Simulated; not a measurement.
Reactions of C3H7AlS, SMILES `CC=C[S][AlH2]`.

Gas-phase electronic energies from the program, PBE0-D4/def2-TZVP geometries. CBS: MP2 limit from def2 TZ/QZ plus the TZ coupled-cluster correction, frozen cores. This one scheme is used for every species, atoms too. Double bonds are as drawn, so ΔE can hold a change between cis and trans. Functionals use def2-TZVPP. Open shells (•) are unrestricted, without spin–orbit coupling. Spin–orbit coupling would lower the free atoms: a little for Al, C, S. def2 core potentials past Kr. Bonds to Sn are less sure, by a few kJ/mol each and by 10 to 20 or more in all where they break to atoms, as the def2 sets lack core-valence functions. One conformer a species, not always the lowest. Close contacts that the SMILES don't draw, and that count in the energies: Cl···Al 2.51 Å in `F[SiH]([AlH2])[AlH][Cl]`.

```csv
reaction,ωB97M-V (eV)
`C/C=C\[S][AlH2]` + `F[SiH2][AlH][Cl]` → `F[SiH]([AlH2])[AlH][Cl]` + `C/C=C/S`,0.97
`C/C=C\[S][AlH2]` + H₂O → `C/C=C/O` + `[AlH2][SH]`,0.15
`C/C=C\[S][AlH2]` + NH₃ → `C/C=C/N` + `[AlH2][SH]`,0.04
`C/C=C\[S][AlH2]` → Al• + 3 C• + 7 H• + S•,45.66
`C/C=C\[S][AlH2]` + `CC(C)N` → `CC(C)[NH][AlH2]` + `C/C=C/S`,0.20
`C/C=C\[S][AlH2]` + `C=[CH][SnH3]` → `C=[C]([AlH2])[SnH3]` + `C/C=C/S`,1.08
`C/C=C\[S][AlH2]` + `C=C[SiH2]S` → `C=C[SiH2][S][AlH2]` + `C/C=C/S`,-0.08
`C/C=C\[S][AlH2]` + `CC(N)=S` → `CC(=S)[NH][AlH2]` + `C/C=C/S`,0.30
`C/C=C\[S][AlH2]` + `C[SiH2][SiH2]Cl` → `C[SiH2][SiH]([AlH2])Cl` + `C/C=C/S`,1.23
`C/C=C\[S][AlH2]` → `C=[C]([AlH2])SC`,1.21
```

**Question.** Give the CCSD(T)/CBS values in the same order. (An estimate is asked.)

**Answer.** The program gave: 0.99, 0.24, 0.08, 45.46, 0.19, 1.05, -0.11, 0.25, 1.16, 1.20 eV.

Largest T1 diagnostic: 0.018, for Al•.

Wall-clock times of runs on species here (3 to 15 atoms): PBE0-D4/def2-TZVPP single point (20 runs), 0.2 to 9.5 s each; wB97M-V/def2-TZVPP single point (20 runs), 0.55 to 33 s each; PBE0-D4/def2-TZVP relaxation (20 runs), 0.8 s to 2.6 min each; PBE0-D4/def2-TZVP vibrational analysis (15 runs), 0.8 s to 7.8 min each. They ran on 2 to 4 threads of various AMD EPYC, Arm Neoverse and Intel Xeon processors (where recorded). Some hosts were shared, and the program was a development build.
